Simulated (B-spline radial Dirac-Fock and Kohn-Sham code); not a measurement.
# Scattering functions of Tb¹⁰⁺

System: the Tb¹⁰⁺ ion in the configuration [Kr] 4d10 4f6 5s2 5p1.

The computed values come from a radial atomic solver: relativistic Hartree-Fock (Dirac-Fock) wave functions, averaged over the configuration. f₀ is the Fourier transform of the spherical electron density, S the Waller-Hartree incoherent function, and s = sin θ/λ.

```tsv
s (Å⁻¹)	f₀	S
0	55.000	0.000
0.09	54.027	0.996
0.11	53.561	1.454
0.13	53.014	1.978
0.15	52.392	2.555
0.17	51.703	3.174
0.2	50.557	4.157
0.24	48.860	5.515
0.28	47.023	6.876
0.32	45.104	8.201
0.38	42.174	10.091
0.44	39.295	11.869
0.51	36.112	13.834
0.59	32.791	15.966
0.69	29.164	18.464
0.81	25.563	21.212
0.94	22.493	23.923
1.1	19.691	26.968
1.28	17.463	30.032
1.49	15.564	33.054
1.74	13.698	35.898
2.03	11.697	38.433
2.36	9.634	40.692
```

f₀ starts at the number of electrons, 55, and has fallen to half at s ≈ 0.75 Å⁻¹. The sum of ⟨r²⟩ over the electrons is 16.65 bohr².
